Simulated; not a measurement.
Reactions of CH₅BFN, SMILES `NCBF`.

Isolated molecules relaxed with PBE0-D4/def2-TZVP; ΔE leaves out vibrations. CBS: MP2 limit from def2 TZ/QZ plus the TZ coupled-cluster correction, frozen cores. This one scheme is used for every species, atoms too. No spin–orbit coupling; open shells (•) take unrestricted orbitals. Spin–orbit coupling would lower the free atoms: a little for B, C, F. Each species was taken in one conformer, which may not be the lowest.

**Question.** Order these by ΔE at CCSD(T)/CBS, lowest first. (An estimate is asked.)
A. `NCBF` + CH₃NH₂ → `CNBCN` + H–F
B. `NCBF` → `NBCF`
C. `NCBF` + H₂O → `NCBO` + H–F
D. `NCBF` → `CNBF`
E. `NCBF` → B• + C• + F• + 5 H• + N•
F. `NCBF` + `CBS` → `CBSCN` + `BF`

**Answer.** D (-136.9 kJ/mol), C (-9.9 kJ/mol), A (+0.8 kJ/mol), B (+11.0 kJ/mol), F (+37.5 kJ/mol), E (+3402.1 kJ/mol).

Largest T1 diagnostic: 0.014, for B•.

Wall times of runs on species here: PBE0-D4/def2-TZVP vibrational analysis (8 runs), 0.8 s to 1.8 min each. They ran on 2 threads of AMD EPYC 7R13 or Arm Neoverse V1 (where recorded). Some shared hosts; development build.
